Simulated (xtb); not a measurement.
xtb input:

```bash
xtb mol.xyz --gfn 2 --sp --chrg 0 --uhf 1
```
mol.xyz:
```
8

I      1.94182066    -0.77938361    -0.31852621
C     -0.03911474    -0.13792660    -0.07075669
C     -0.36975838     1.02501372     0.50100910
Se    -2.19686918     1.35198213     0.59657975
C     -2.37778874    -0.32545106    -0.25286690
C     -1.17880349    -0.90766659    -0.50026972
H     -3.35675313    -0.71316880    -0.48443242
H     -1.07339745    -1.87070899    -0.98008476
```

Question: Which total energy does the run end on?

Answer: -16.42937 Eh (GFN2-xTB).
